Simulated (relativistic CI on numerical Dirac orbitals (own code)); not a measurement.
## Calculated levels, Np XXXV

These numbers are calculated, not measured: Dirac-Coulomb-Breit CI, orbitals from a KLI potential per configuration, a model potential for QED, unscaled Slater integrals (own radial code, finite nucleus).

Configurations in the expansion (outside the closed core [Ar] 3d10): 4s2 4p6 4d10 4f13, 4s2 4p6 4d10 4f12 5s, 4s2 4p6 4d9 4f14, 4s2 4p6 4d10 4f11 5s2, 4s2 4p6 4d10 4f12 5p, 4s2 4p6 4d10 4f11 5s 5p, 4s2 4p5 4d10 4f14, 4s2 4p6 4d10 4f12 5d, 4s2 4p6 4d10 4f11 5p2, 4s2 4p6 4d10 4f11 5s 5d, 4s2 4p6 4d9 4f13 5s, 4s2 4p6 4d9 4f12 5s2, 4s2 4p6 4d10 4f11 5p 5d, 4s2 4p6 4d10 4f12 5f, 4s 4p6 4d10 4f14, 4s2 4p6 4d9 4f12 5s 5p, 4s2 4p6 4d10 4f12 6s, 4s2 4p6 4d9 4f13 5p, 4s2 4p6 4d8 4f14 5s, 4s2 4p6 4d10 4f11 5d2, 4s2 4p6 4d10 4f12 5g, 4s2 4p6 4d10 4f12 6p, 4s2 4p6 4d9 4f12 5p2, 4s2 4p6 4d8 4f14 5p, 4s2 4p6 4d10 4f12 6d, 4s2 4p6 4d8 4f13 5s2, 4s2 4p5 4d10 4f12 5s2, 4s2 4p6 4d9 4f13 5d, 4s2 4p6 4d8 4f14 5d, 4s2 4p5 4d10 4f13 5s, 4s2 4p6 4d10 4f12 7s, 4s2 4p5 4d9 4f14 5s, 4s2 4p6 4d9 4f13 6s. Levels of other configurations are missing.

The lowest level is 4s2 4p6 4d10 4f13 2F°_7/2, with 100 % of that term; Hund's rules for 4s2 4p6 4d10 4f13 give 2F° with J = 7/2, in agreement.

```csv
No.,Configuration,Term,J,E (cm⁻¹),%,Next component (%),Landé g
1,4s2 4p6 4d10 4f13,2F°,7/2,0,100,,1.138
2,4s2 4p6 4d10 4f13,2F°,5/2,99278,100,,0.851
3,4f12(3H) 5s,4H,13/2,1478968,96,4 2I,1.219
4,4f12(3H) 5s,2H,11/2,1491783,59,36 4H,1.092
5,4f12(3F) 5s,4F,9/2,1493997,63,33 2G,1.241
6,4f12(1G) 5s,2G,7/2,1501992,39,37 2F,1.032
7,4f12(1D) 5s,2D,5/2,1541800,51,24 4P,1.234
8,4f12(1D) 5s,2D,3/2,1542644,52,30 4F,0.785
9,4f12(3H) 5s,4H,9/2,1578902,76,18 2H,0.969
10,4f12(3H) 5s,4H,11/2,1579706,63,36 2H,1.112
11,4f12(3F) 5s,4F,7/2,1591170,61,20 2G,1.056
12,4f12(1G) 5s,2G,9/2,1595652,38,32 2H,1.107
13,4f12(3F) 5s,4F,5/2,1600098,63,34 2F,0.979
14,4f12(3F) 5s,2F,7/2,1602234,58,19 4F,1.068
15,4f12(3P) 5s,4P,1/2,1613779,56,31 2S,2.190
16,4f12(3P) 5s,4P,5/2,1638839,56,34 2F,1.285
17,4f12(3F) 5s,4F,3/2,1641286,41,32 2P,1.051
18,4f12(1I) 5s,2I,13/2,1654028,96,4 4H,1.078
19,4f12(1I) 5s,2I,11/2,1654605,95,4 2H,0.926
20,4f12(3P) 5s,4P,3/2,1666204,67,29 2P,1.568
21,4f12(3P) 5s,2P,1/2,1676115,74,25 4P,1.175
22,4f12(3H) 5s,4H,7/2,1682970,63,32 2G,0.758
23,4f12(3H) 5s,2H,9/2,1690953,48,27 2G,0.984
24,4f12(1D) 5s,2D,5/2,1729929,47,22 2F,1.168
25,4f12(1D) 5s,2D,3/2,1730273,47,26 4F,0.842
26,4f12(1S) 5s,2S,1/2,1830719,68,19 4P,1.959
27,4f12(3H) 5p,4G°,11/2,2056187,59,21 2H°,1.196
28,4f12(3H) 5p,2I°,13/2,2064608,44,28 4I°,1.115
29,4f12(1G) 5p,2F°,7/2,2070682,32,32 4D°,1.191
30,4f12(3F) 5p,2G°,9/2,2076424,35,27 2H°,1.086
31,4f12(1D) 5p,2D°,3/2,2116520,39,28 2P°,1.080
32,4f12(1D) 5p,2F°,5/2,2119538,46,22 2D°,0.951
33,4f12(3H) 5p,4I°,11/2,2156237,53,20 2I°,0.992
34,4f12(3H) 5p,4G°,9/2,2157033,33,31 4H°,1.046
35,4f12(3F) 5p,4G°,7/2,2168567,30,25 2G°,1.029
36,4f12(1G) 5p,2H°,9/2,2174647,33,26 2G°,1.002
37,4f12(3F) 5p,4F°,5/2,2175115,40,28 4D°,1.123
38,4f12(3F) 5p,2F°,7/2,2182354,31,30 4G°,1.059
39,4f12(1S) 5p,2P°,1/2,2189772,48,37 4D°,0.670
40,4f12(3P) 5p,4P°,3/2,2213865,27,21 4D°,1.209
41,4f12(3F) 5p,4G°,5/2,2219878,28,27 2D°,1.055
42,4f12(1I) 5p,2K°,13/2,2229994,71,26 2I°,0.971
43,4f12(1I) 5p,2H°,11/2,2234075,63,33 2I°,1.036
44,4f12(3P) 5p,4P°,1/2,2238133,53,28 4D°,1.799
45,4f12(3P) 5p,4D°,3/2,2250716,47,30 2P°,1.246
46,4f12(3H) 5p,4I°,9/2,2260644,48,36 2H°,0.847
47,4f12(3H) 5p,2G°,7/2,2275911,41,26 4H°,0.896
48,4f12(1D) 5p,2F°,5/2,2306760,44,22 4G°,0.933
49,4f12(1D) 5p,2D°,3/2,2314727,39,26 2P°,1.037
50,4f12(1S) 5p,2P°,1/2,2409864,74,18 4D°,0.661
51,4f12(3H) 5p,4I°,15/2,2724448,95,5 2K°,1.189
52,4f12(3H) 5p,2G°,9/2,2734121,61,27 4G°,1.121
53,4f12(3F) 5p,4G°,11/2,2734776,47,43 2H°,1.170
54,4f12(1G) 5p,2G°,9/2,2748114,45,40 4F°,1.172
55,4f12(3H) 5p,4H°,13/2,2749537,67,29 2I°,1.175
56,4f12(3F) 5p,2F°,7/2,2750491,47,24 4D°,1.148
57,4f12(1G) 5p,2F°,5/2,2754639,42,38 2D°,1.018
58,4f12(3F) 5p,4G°,11/2,2761084,45,44 2H°,1.164
59,4f12(1D) 5p,2D°,5/2,2786023,48,20 2F°,1.145
60,4f12(1D) 5p,2P°,3/2,2793793,41,24 2D°,1.116
61,4f12(1D) 5p,2F°,7/2,2806163,49,21 4D°,1.149
62,4f12(1D) 5p,2P°,1/2,2811933,55,32 4D°,0.636
63,4f12(3H) 5p,4G°,7/2,2818818,56,27 2G°,1.005
64,4f12(3H) 5p,4I°,13/2,2824075,69,28 2I°,1.098
65,4f12(3H) 5p,4G°,9/2,2829948,39,26 4H°,1.058
66,4f12(3H) 5p,4H°,11/2,2842236,36,28 2H°,1.104
67,4f12(3H) 5p,4G°,5/2,2844278,33,22 2D°,0.978
68,4f12(3H) 5p,2I°,11/2,2846743,37,22 4G°,1.071
69,4f12(3F) 5p,2F°,5/2,2847271,35,34 4D°,1.064
70,4f12(1G) 5p,2G°,7/2,2847814,37,19 4D°,1.039
```

Energies count from the lowest computed level; ° marks odd parity. Percentages are summed over parent terms; the parents shown are those of the largest component, closed shells are left out there.

The mean weight of the leading LS term, summed over parents, in these 70 levels is 53 %, and that of the leading jj configuration (from the same eigenvectors) 97 %, so the LS labels are nominal.

At this charge energies of transitions that change n are usually good to better than 1 %, and those within a shell (Δn = 0) to a few per cent. Terms inside the open d or f shell come out too wide with unscaled integrals, by 10 to 20 % near the neutral atom and by less at high charge.

LS names give the leading component of a level, which can be under half, so a name can repeat, a term be missing and a line seem to break the LS rules.

Cost: the calculation behind this needed 19 s of wall time on one thread (processor not recorded).
